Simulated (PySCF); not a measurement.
C3H12HfO4Si

C3H12HfO4Si is a molecule, neutral, singlet. The structure, one conformer, was relaxed in the gas phase by PBE0-D3(BJ)/def2-SVP. No frequency run checks that it is a minimum.

SMILES: C[Si](C)(C)[O][Hf]([OH])([OH])[OH]

Coordinates in Å:
```
C1     -2.401   -0.273   -0.769
Si2    -0.533   -0.351   -0.918
C3      0.016   -2.074   -1.419
C4      0.079    0.913   -2.164
O5      0.135    0.008    0.564
Hf6     1.090    0.669    2.132
O7      2.978    0.688    1.725
O8      0.477    2.461    2.515
O9      0.730   -0.502    3.625
H10    -2.726    0.735   -0.464
H11    -2.761   -0.987   -0.012
H12    -2.892   -0.514   -1.726
H13    -0.400   -2.361   -2.398
H14     1.114   -2.125   -1.488
H15    -0.311   -2.820   -0.678
H16    -0.328    0.723   -3.171
H17     1.178    0.890   -2.233
H18    -0.219    1.931   -1.865
H19     3.925    0.703    1.621
H20     0.226    3.345    2.766
H21     0.562   -1.056    4.382
```

Shieldings: GIAO PBE0/pcSseg-1, def2-SVP on Hf; none for Hf. Shifts are against computed references at the same level: C TMS (σ 184.4 ppm), H TMS (σ 31.27 ppm), Si TMS (σ 352.0 ppm). Core levels by delta-SCF with SCAN, pcX-2 on the ionised atom and pcseg-1 elsewhere (x2c-SVPall past Kr), spin-free X2C (2p3/2 is the spin-free 2p value less a third of a first-order spin-orbit splitting); from the vacuum level, for chosen atoms.

**Question.** Give the NMR and core-level values of the distinct atoms.

**Answer.** 
```tsv
atoms	bonded to	σ (ppm)	δ (ppm)	core level (eV)
C1	1 Si + 3 H	182.4	2.0	1s 289.63
Si2	3 C + 1 O	338.3	13.7	2p3/2 106.08
C3	1 Si + 3 H	182.3	2.1	1s 289.64
C4	1 Si + 3 H	181.9	2.5	1s 289.64
O5	1 Hf + 1 Si	116.6	-	1s 536.37
O7	1 Hf + 1 H	191.5	-	-
O8	1 Hf + 1 H	191.8	-	-
O9	1 Hf + 1 H	191.4	-	-
H10 H11 H12	1 C	31.22	0.04	-
H13 H14 H15	1 C	31.22	0.04	-
H16 H17 H18	1 C	31.20	0.07	-
H19	1 O	29.17	2.10	-
H20	1 O	29.18	2.08	-
H21	1 O	29.21	2.06	-
```

Values are those of this one static structure, with the three H of a rotating XH3 group averaged; atoms that internal rotation interchanges would show their mean in an NMR spectrum.

**Question.** By CAM-B3LYP/def2-SVPD (TDDFT singlets, Tamm-Dancoff triplets, ionisation by delta-SCF), where does absorption start, and what does vertical ionisation take?

**Answer.** The lowest singlet lies at 7.25 eV (f 0.014), the strongest of the first 6 at 7.74 eV (f 0.078), the lowest triplet at 7.11 eV; vertical ionisation takes 9.82 eV.

Shieldings and excitations lack spin-orbit coupling, which matters at and next to atoms heavier than Zn. Atoms past Kr carry effective core potentials, except in core-level runs.

Timing: 3 timed runs behind this (inputs of 21 atoms) took 39 s to 5.4 min of wall time each, on one thread of AMD EPYC 9R45. For example: PBE0/pcSseg-1 Hf:def2-SVP NMR shielding, 39 s; TDDFT CAM-B3LYP/def2-SVPD, 5.4 min. The times give a sense of scale, and aren't a controlled comparison. The hosts were shared, so the times are rough.
